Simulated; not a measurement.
All-electron atom: Ga+ in [Ar] 3d10 4s2. Method: Dirac Kohn-Sham, LDA (Slater exchange, Perdew-Wang correlation), spin-unpolarised, spherical densities, finite nucleus; Fermi nuclear charge, rms radius 3.9973 fm; computed with a radial shooting solver on a logarithmic mesh with Libxc functionals.

Radial electron density D(r) = 4 pi r^2 rho(r):

r (bohr)  D(r) (e/bohr)
0.002127          1.185
0.002456          1.537
0.002814          1.959
0.003224          2.489
0.003693          3.151
0.004265          4.026
0.004887          5.050
0.005599          6.298
0.006414          7.805
0.007349          9.601
0.008487          11.85
0.009723          14.31
0.01114           17.09
0.01276           20.15
0.01474           23.63
0.01689           27.00
0.01935           30.29
0.02217           33.28
0.02539           35.72
0.02933           37.45
0.0336            38.08
0.0385            37.66
0.0441            36.30
0.05093           34.21
0.05835           32.19
0.06686           30.81
0.0766            30.69
0.08775           32.18
0.1013            35.36
0.1161            39.12
0.133             42.38
0.1524            43.83
0.176             42.36
0.2017            38.11
0.231             32.13
0.2647            26.24
0.3032            22.24
0.3502            21.15
0.4012            22.67
0.4597            25.09
0.5267            26.55
0.6082            25.72
0.6968            22.61
0.7983            18.08
0.9146            13.30
1.048             9.175
1.21              5.977
1.387             4.023
1.588             2.821
1.82              2.063
2.102             1.493
2.408             1.057
2.759            0.6912
3.161            0.4044
3.621            0.2060
4.182           0.08449
4.791           0.03001
5.489          0.008609
6.289          0.001942
7.263         0.0002986

D(r) has 3 maxima, at r = 0.0341, 0.154, 0.544 bohr, and minima at 0.0724, 0.342 bohr, inside which lie 2.10, 10.94 electrons.

Timing: the calculation behind this took 0.18 s of wall time on one thread (processor not recorded).
